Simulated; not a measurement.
Results of a calculation; reference values are marked as such.
Isoelectronic series with 16 electrons, each ion in its NIST ground configuration. Code: a radial shooting solver on a logarithmic mesh with Libxc functionals. Model: Dirac Kohn-Sham, PBE, spin-unpolarised, spherical densities, finite nucleus; open shells fill j = l - 1/2 first; Fermi nuclear charge, rms radius of each element as measured or else 0.836 A^(1/3) + 0.57 fm. Total energies (hartree) and mean radii <r> (bohr):

| ion | configuration | E (hartree) | 3p3/2 | 3p1/2 | 3s1/2 |
|---|---|---|---|---|---|
| S | [Ne] 3s2 3p4 | -399.04856 | 2.076 | 2.066 | 1.695 |
| Sc5+ | [Ne] 3s2 3p4 | -756.29910 | 1.056 | 1.050 | 1.009 |
| Fe10+ | [Ne] 3s2 3p4 | -1233.64652 | 0.7302 | 0.7248 | 0.7240 |
| Ga15+ | [Ne] 3s2 3p4 | -1832.66130 | 0.5609 | 0.5551 | 0.5652 |
| Kr20+ | [Ne] 3s2 3p4 | -2555.61188 | 0.4558 | 0.4496 | 0.4631 |
| Nb25+ | [Ne] 3s2 3p4 | -3405.36802 | 0.3840 | 0.3771 | 0.3916 |
| Pd30+ | [Ne] 3s2 3p4 | -4385.43552 | 0.3316 | 0.3241 | 0.3385 |
| Sb35+ | [Ne] 3s2 3p4 | -5500.04380 | 0.2916 | 0.2835 | 0.2974 |
| Ba40+ | [Ne] 3s2 3p4 | -6754.2420 | 0.2600 | 0.2512 | 0.2646 |
| Pm45+ | [Ne] 3s2 3p4 | -8154.0554 | 0.2345 | 0.2250 | 0.2377 |
| Dy50+ | [Ne] 3s2 3p4 | -9706.6057 | 0.2134 | 0.2030 | 0.2152 |
| Lu55+ | [Ne] 3s2 3p4 | -11420.5113 | 0.1956 | 0.1844 | 0.1960 |
| Os60+ | [Ne] 3s2 3p4 | -13306.1111 | 0.1803 | 0.1684 | 0.1794 |
| Tl65+ | [Ne] 3s2 3p4 | -15375.7766 | 0.1672 | 0.1543 | 0.1648 |
| Rn70+ | [Ne] 3s2 3p4 | -17644.2892 | 0.1557 | 0.1419 | 0.1519 |
| Pa75+ | [Ne] 3s2 3p4 | -20131.0641 | 0.1456 | 0.1307 | 0.1403 |
| Cm80+ | [Ne] 3s2 3p4 | -22858.4202 | 0.1365 | 0.1206 | 0.1298 |

Cost: 17 timed runs behind this took 0.04 to 0.05 s of wall time each (median 0.05 s), on one thread (processor not recorded).
